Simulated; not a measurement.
A set of 12 reactions (hydrogenolysis), with CCSD(T)/CBS values in kJ/mol:

```
                                                 reaction     ΔE
              `F[SiH2][AlH2]` + H₂ → `[AlH2][SiH3]` + H–F   92.7
               `CO[Si](C)(O)F` + H₂ → `CO[SiH](C)F` + H₂O   98.2
            `N[Si](Cl)(Cl)Cl` + H₂ → `N[SiH](Cl)Cl` + HCl   76.6
                   `CN(C)[Si]Cl` + H₂ → `[SiH]Cl` + `CNC`  126.0
                `CCCCCC(C)(C)C` + H₂ → `CC(C)C` + `CCCCC`  -53.1
          `C#C[Si](C)(Cl)Cl` + H₂ → `C#C[SiH](C)Cl` + HCl   82.8
    `C[NH][SnH]([F])[O]C` + H₂ → `C[NH][SnH2][F]` + CH₃OH    9.4
                            `BNC(C)O` + H₂ → `CCO` + `BN`  -46.2
                              `BC(O)O` + H₂ → `BCO` + H₂O  -77.5
        `C[O][Ga]([SH])[Br]` + H₂ → `C[O][GaH][SH]` + HBr  109.8
`FCC(F)(C(F)F)C(F)(F)F` + H₂ → `FC(F)C(F)C(F)(F)F` + `CF`  -46.4
                      `B[SiH2]CN` + H₂ → `NC[SiH3]` + BH₃  -38.4
```

Calculated with an electronic-structure code (gas phase, PBE0-D4/def2-TZVP geometries, no zero-point term in ΔE). CCSD(T)/CBS is the MP2 limit (def2-TZVPP, def2-QZVPP) plus CCSD(T) − MP2 in def2-TZVPP, frozen cores. This one scheme is used for every species. DFT in def2-TZVPP. B3LYP here is the variant with VWN-RPA as its local correlation; programs differ in this. def2 core potentials past Kr. For Br, Ga, Sn outer-core shells are correlated without core-valence functions, which leaves a few kJ/mol of doubt a bond. Scalar relativity is left out up to krypton. Each species was taken in one conformer, which may not be the lowest. Close contacts that the SMILES don't draw, and that count in the energies: O···B 1.66 Å in `BC(O)O`; O···B 1.68 Å in `BCO`.

Problem. Give the mean, mean absolute and largest difference (level minus CCSD(T)/CBS, kJ/mol) for: PBE-D4, r2SCAN-D4, PBE0-D4, B3LYP-D4, ωB97X-V, B2PLYP, PBE, PBE0, HF/def2-TZVPP, MP2/def2-TZVPP, CCSD/def2-TZVPP, HF/def2-QZVPP, MP2/CBS(def2), CCSD/CBS(def2). (Estimate.)

Solution. Computed: 
| level | mean | mean absolute | largest |
| --- | --- | --- | --- |
| PBE-D4 | 1.1 | 5.9 | 18.6 |
| r2SCAN-D4 | 4.5 | 6.0 | 16.3 |
| PBE0-D4 | -2.5 | 5.0 | -14.8 |
| B3LYP-D4 | -0.7 | 4.1 | 11.2 |
| ωB97X-V | -1.1 | 3.8 | 9.7 |
| B2PLYP | -5.2 | 6.8 | -20.1 |
| PBE | -5.7 | 10.1 | -23.2 |
| PBE0 | -8.5 | 10.0 | -23.6 |
| HF/def2-TZVPP | -21.2 | 21.9 | -48.5 |
| MP2/def2-TZVPP | 4.4 | 5.2 | 13.0 |
| CCSD/def2-TZVPP | -6.8 | 6.8 | -12.9 |
| HF/def2-QZVPP | -21.2 | 22.3 | -48.6 |
| MP2/CBS(def2) | 6.2 | 6.8 | 16.0 |
| CCSD/CBS(def2) | -5.0 | 5.0 | -9.7 |

The largest T1 diagnostic in the set is 0.014, for `C[O][GaH][SH]` (customary mark 0.02).

CCSD(T)/CBS is a level of theory with its own doubt, and the functionals carry their triple-zeta basis error, so these figures describe this set and don't rank the functionals.

Wall times of runs on species here (2 to 29 atoms): PBE-D4/def2-TZVPP single point (35 runs), 0.1 to 15 s each on 2 to 4 threads, plus one NVIDIA H100 GPU for 6 of the runs; r2SCAN-D4/def2-TZVPP single point (35 runs), 0.2 to 18 s each on 2 to 4 threads, plus one NVIDIA H100 GPU for 6 of the runs; MP2/def2-QZVPP single point (24 runs), 3.8 to 35 s each on 2 to 4 threads, plus one NVIDIA H100 GPU for 7 of the runs; PBE0-D4/def2-TZVP vibrational analysis (30 runs), 0.15 s to 3.7 min each on 2 to 4 threads, plus one NVIDIA H100 GPU for 3 of the runs. They ran on various AMD EPYC, Arm Neoverse and Intel Xeon processors (where recorded). Some hosts and some GPUs were shared, so the times are rough. The program was a development build.
